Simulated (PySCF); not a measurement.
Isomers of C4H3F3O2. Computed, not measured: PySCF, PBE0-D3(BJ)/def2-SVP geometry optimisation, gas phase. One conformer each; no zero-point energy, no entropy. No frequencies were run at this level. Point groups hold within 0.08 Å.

Question: Order them by energy at this level, lowest first, and give relative energies in kJ/mol.
A. `O=C1CO[C@@H]1C(F)(F)F`
B. `[CH3:1][O:2][C:3](=[O:4])[C:5]([F:6])=[C:7]([F:8])[F:9]` with C1–O2–C3–O4 0°, O2–C3–C5–F6 -1°

Answer: A (0.0), B (16.7).

As drawn, the lower has a four-membered ring, which the higher lacks; the higher has a C(=O)–O unit and a C=C bond outside aromatic rings, which the lower lacks.

| SMILES | E (Eh) | E rel (kJ/mol) | dipole (D) | point group | A, B, C (MHz) |
| --- | --- | --- | --- | --- | --- |
| O=C1CO[C@@H]1C(F)(F)F | -603.10564 | 0.0 | 1.94 | C1 | 2707, 1434, 1160 |
| COC(=O)C(F)=C(F)F | -603.09929 | 16.7 | 1.33 | Cs | 3343, 1052, 804.1 |

Q: How do the relative energies change in single points at PBE0/pcSseg-1 (no added dispersion term) on the same geometries?

A: 
| SMILES | PBE0-D3(BJ)/def2-SVP (kJ/mol) | PBE0/pcSseg-1 (kJ/mol) | shift |
| --- | --- | --- | --- |
| O=C1CO[C@@H]1C(F)(F)F | 0.0 | 0.0 | 0.0 |
| COC(=O)C(F)=C(F)F | 16.7 | 14.4 | -2.3 |

Each column counts from its own lowest isomer. The order is unchanged; the largest shift is 2.3 kJ/mol.

Wall time of the runs with 12 atoms in the input: PBE0/pcSseg-1 NMR shielding (2 runs), 19 s each; PBE0-D3(BJ)/def2-SVP geometry optimisation (2 runs), 69 to 74 s each. They ran on one thread (processor not recorded). The times give a sense of scale, and aren't a controlled comparison.
